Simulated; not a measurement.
Ideal-gas functions of CH$_{4}$B$_{2}$S (`B1BSC1`) at 800 K and 1 bar, from a frequency run at PBE0-D4/def2-TZVP.

Molar mass 69.73 g/mol, point group C1 (symmetry number 1), electronic degeneracy 1, moments of inertia 52.521, 58.09, 96.435 u Å². Harmonic wavenumbers (cm⁻¹, unscaled): 299, 438, 583, 662, 745, 811, 843, 861, 948, 966, 1007, 1098, 1116, 1467, 2611, 2731, 3119, 3205.

Use S(trans) = R[1.5 ln M + 2.5 ln T − 1.1517]; rotational temperatures θ = 24.2544 K / I; S(rot) = R[ln(√π/σ · √(T³/θAθBθC)) + 1.5]; for each mode x = 1.438777 ν̃/T, S = R[x/(eˣ − 1) − ln(1 − e⁻ˣ)] and H = RT x/(eˣ − 1); 1 cm⁻¹ = 0.0119627 kJ/mol; R = 8.31446 J/(mol·K).

Task: By hand: the entropy, in J/(mol·K).

Result: Translation 182.3. Rotation: θ = 0.4618, 0.4175, 0.2515 K, giving 113.2. Vibration, mode by mode: 13.57, 10.51, 8.29, 7.34, 6.48, 5.88, 5.61, 5.46, 4.82, 4.69, 4.43, 3.89, 3.79, 2.31, 0.44, 0.36, 0.20, 0.18, in all 88.2. Electronic 0.0. Sum 383.7 J/(mol·K).

Task: By hand: H − E and G − E in kJ/mol, counted from the electronic energy.

Result: Zero-point energy ½ × 23510 × 0.0119627 = 140.6; thermal vibration 42.0; translation, rotation and pV give 4 RT = 26.6. H − E = 209.2 kJ/mol, and G − E = 209.2 − 800 × 383.7/1000 = -97.8 kJ/mol.

Vibration gives 23 % of the entropy. The sum counts one conformer and one mirror image; others add a mixing term.

Wall-clock times of runs on this molecule (8 atoms): PBE0-D4/def2-TZVP relaxation, 19 s; PBE0-D4/def2-TZVP vibrational analysis, 1.7 min. They ran on 2 threads of Arm Neoverse V1. The hosts were shared, so the times are rough. The program was a development build.
